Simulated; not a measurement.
Results of a calculation; reference values are marked as such.
All-electron atom: U I in [Rn] 5f3 7s2 6f1 (not the ground configuration).

Code: a radial shooting solver on a logarithmic mesh with Libxc functionals. Model: scalar-relativistic Kohn-Sham, PBE, spin-polarised, spherical densities, finite nucleus; open shells are filled with parallel spins first (spin-orbit coupling, left out, can overturn this in heavy ions); Fermi nuclear charge, rms radius 5.8571 fm.

Energy parts (hartree):
total: -27961.2769
kinetic: 32836.7782
electron-nucleus: -70719.0433
Hartree: 10392.4744
exchange-correlation: -471.4862

Orbitals (lengths in bohr, moments of r in powers of bohr; r(90%) holds 90 % of the orbital's charge):
| orbital | occ. | eigenvalue (hartree) | <r^4> | <r^2> | <1/r> | r(90%) |
|---|---|---|---|---|---|---|
| 1s down | 1 | -4260.166 | 1.961e-07 | 0.0002620 | 122.5 | 0.0253 |
| 1s up | 1 | -4260.166 | 1.961e-07 | 0.0002620 | 122.5 | 0.0253 |
| 2s up | 1 | -796.8182 | 0.00002685 | 0.003913 | 28.89 | 0.0896 |
| 2s down | 1 | -796.8181 | 0.00002685 | 0.003913 | 28.89 | 0.0896 |
| 2p up | 3 | -662.5529 | 0.00002441 | 0.003496 | 24.15 | 0.0874 |
| 2p down | 3 | -662.5528 | 0.00002441 | 0.003496 | 24.15 | 0.0874 |
| 3s up | 1 | -201.3523 | 0.0009469 | 0.02506 | 10.65 | 0.217 |
| 3s down | 1 | -201.3428 | 0.0009469 | 0.02506 | 10.66 | 0.217 |
| 3p up | 3 | -164.0535 | 0.001128 | 0.02685 | 9.319 | 0.228 |
| 3p down | 3 | -164.0436 | 0.001128 | 0.02685 | 9.320 | 0.228 |
| 3d up | 5 | -131.5636 | 0.0008712 | 0.02236 | 8.647 | 0.214 |
| 3d down | 5 | -131.5560 | 0.0008711 | 0.02236 | 8.647 | 0.214 |
| 4s up | 1 | -51.45715 | 0.01915 | 0.1157 | 4.649 | 0.458 |
| 4s down | 1 | -51.45090 | 0.01915 | 0.1157 | 4.649 | 0.458 |
| 4p up | 3 | -39.26397 | 0.02658 | 0.1350 | 4.093 | 0.498 |
| 4p down | 3 | -39.25882 | 0.02657 | 0.1350 | 4.092 | 0.498 |
| 4d up | 5 | -26.95122 | 0.03346 | 0.1474 | 3.697 | 0.529 |
| 4d down | 5 | -26.94563 | 0.03344 | 0.1474 | 3.697 | 0.529 |
| 4f up | 7 | -13.90182 | 0.03876 | 0.1473 | 3.353 | 0.550 |
| 4f down | 7 | -13.89276 | 0.03868 | 0.1472 | 3.353 | 0.549 |
| 5s up | 1 | -11.59549 | 0.3481 | 0.4983 | 2.093 | 0.942 |
| 5s down | 1 | -11.56362 | 0.3460 | 0.4970 | 2.096 | 0.941 |
| 5p up | 3 | -7.83374 | 0.5749 | 0.6344 | 1.805 | 1.07 |
| 5p down | 3 | -7.79032 | 0.5706 | 0.6321 | 1.810 | 1.07 |
| 5d up | 5 | -3.86300 | 1.193 | 0.8881 | 1.495 | 1.29 |
| 5d down | 5 | -3.80665 | 1.185 | 0.8843 | 1.499 | 1.28 |
| 6s up | 1 | -1.98626 | 8.250 | 2.402 | 0.8974 | 2.08 |
| 6s down | 1 | -1.92326 | 8.445 | 2.426 | 0.8926 | 2.09 |
| 6p up | 3 | -1.07505 | 19.62 | 3.635 | 0.7176 | 2.59 |
| 6p down | 3 | -1.02568 | 20.62 | 3.714 | 0.7093 | 2.62 |
| 5f up | 3 | -0.34857 | 14.70 | 2.573 | 0.9258 | 2.34 |
| 7s up | 1 | -0.30034 | 332.9 | 15.09 | 0.3414 | 5.27 |
| 5f down | 0 | -0.28903 | 17.83 | 2.747 | 0.9121 | 2.43 |
| 7s down | 1 | -0.28901 | 359.8 | 15.63 | 0.3351 | 5.36 |
| 6f up | 1 | -0.01721 | 107600 | 278.8 | 0.06986 | 22.2 |

The highest occupied level is 6f up at -0.468 eV. The configuration is held as typed, so some empty levels lie below it. The spin density at the nucleus is 0.34 e/bohr^3 (1s 0.05, 2s -0.65, 3s -5.86, 4s 5.78, 5s -26.86, 6s 18.70, 7s 9.19). Summed over all electrons, <r^2> = 362.8 bohr^2, which gives a Langevin (diamagnetic) susceptibility term of -287 x 10^-6 cm^3/mol.

The calculation behind this took 0.63 s (wall time) on one thread (processor not recorded).
